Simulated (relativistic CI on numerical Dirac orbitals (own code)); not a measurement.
# Calculated levels, Cf49+

These numbers are calculated, not measured: Dirac-Coulomb-Breit CI, KLI orbitals optimised for each configuration, model QED (radiative potential, 1s self-energy scaled to tabulated hydrogen-like ionisation energies), unscaled Slater integrals (own radial code, finite nucleus).

Configurations in the expansion (outside the closed core [Ar] 3d10): 4s2 4p6 4d10 4f3, 4s2 4p6 4d9 4f4, 4s2 4p6 4d10 4f2 5s, 4s2 4p5 4d10 4f4, 4s2 4p6 4d10 4f2 5p, 4s2 4p6 4d10 4f 5s2, 4s 4p6 4d10 4f4, 4s2 4p6 4d9 4f3 5s, 4s2 4p6 4d10 4f 5s 5p, 4s2 4p6 4d10 4f2 5d, 4s2 4p6 4d9 4f2 5s2, 4s2 4p6 4d10 4f2 6s, 4s 4p6 4d10 4f2 5s2. Levels of other configurations are missing.

The lowest level is 4s2 4p6 4d10 4f3 4I°_9/2, with 60 % of that term; Hund's rules for 4s2 4p6 4d10 4f3 give 4I° with J = 9/2, in agreement.

```
No.     Configuration  Term     J  E (cm⁻¹)    %  Next component (%)  Landé g
  1  4s2 4p6 4d10 4f3   4I°   9/2         0   60              32 2H°    0.808
  2  4s2 4p6 4d10 4f3   2D°   3/2     68564   43              35 4F°    0.790
  3  4s2 4p6 4d10 4f3   4G°   5/2    111934   43              34 2F°    0.796
  4  4s2 4p6 4d10 4f3   4I°  11/2    152540   87              12 2H°    0.974
  5  4s2 4p6 4d10 4f3   2G°   9/2    188451   35              29 4I°    0.992
  6  4s2 4p6 4d10 4f3   2K°  13/2    210170   53              37 4I°    1.005
  7  4s2 4p6 4d10 4f3   4F°   5/2    214195   64              20 2D°    0.987
  8  4s2 4p6 4d10 4f3   4S°   3/2    216859   37              31 4F°    1.279
  9  4s2 4p6 4d10 4f3   2G°   7/2    217267   54              24 4F°    0.990
 10  4s2 4p6 4d10 4f3   2L°  15/2    242300   43              42 2K°    1.025
 11  4s2 4p6 4d10 4f3   4G°   7/2    247940   61              20 4F°    1.059
 12  4s2 4p6 4d10 4f3   4D°   1/2    269491   62              38 2P°    0.241
 13  4s2 4p6 4d10 4f3   4D°   5/2    270196   39              32 2D°    1.095
 14  4s2 4p6 4d10 4f3   4D°   3/2    270736   43              36 2D°    1.047
 15  4s2 4p6 4d10 4f3   2I°  11/2    271206   43              41 2H°    1.038
 16  4s2 4p6 4d10 4f3   2H°   9/2    292972   35              25 4G°    1.075
 17  4s2 4p6 4d10 4f3   4I°  13/2    334766   63              34 2K°    1.040
 18  4s2 4p6 4d10 4f3   2H°   9/2    368980   41              31 4F°    1.070
 19  4s2 4p6 4d10 4f3   4F°   7/2    376382   47              35 2G°    1.107
 20  4s2 4p6 4d10 4f3   4I°  15/2    376388   51              43 2L°    1.073
 21  4s2 4p6 4d10 4f3   2H°  11/2    379386   70              14 4G°    1.086
 22  4s2 4p6 4d10 4f3   4S°   3/2    391197   38              31 2D°    1.275
 23  4s2 4p6 4d10 4f3   4D°   7/2    394550   50              21 2G°    1.223
 24  4s2 4p6 4d10 4f3   2D°   5/2    410971   69              20 4F°    1.170
 25  4s2 4p6 4d10 4f3   4G°   9/2    415135   41              38 2H°    1.085
 26  4s2 4p6 4d10 4f3   4G°  11/2    428158   38              37 2I°    1.091
 27  4s2 4p6 4d10 4f3   2P°   1/2    429404   62              38 4D°    0.406
 28  4s2 4p6 4d10 4f3   2I°  13/2    435049   86              13 2K°    1.051
 29  4s2 4p6 4d10 4f3   2L°  17/2    442792  100                        1.051
 30  4s2 4p6 4d10 4f3   2D°   3/2    449189   46              39 4D°    1.000
```

Energies count from the lowest computed level; ° marks odd parity.

The mean weight of the leading LS term, summed over parents, in these 30 levels is 53 %, and that of the leading jj configuration (from the same eigenvectors) 94 %, so jj coupling describes them better and the LS labels are nominal.

At this charge energies of transitions that change n are usually good to better than 1 %, and those within a shell (Δn = 0) to a few per cent.

LS names give the leading component of a level, which can be under half, so a name can repeat, a term be missing and a line seem to break the LS rules.

Cost: the run behind this needed 1.6 s (wall time) on one thread (processor not recorded).
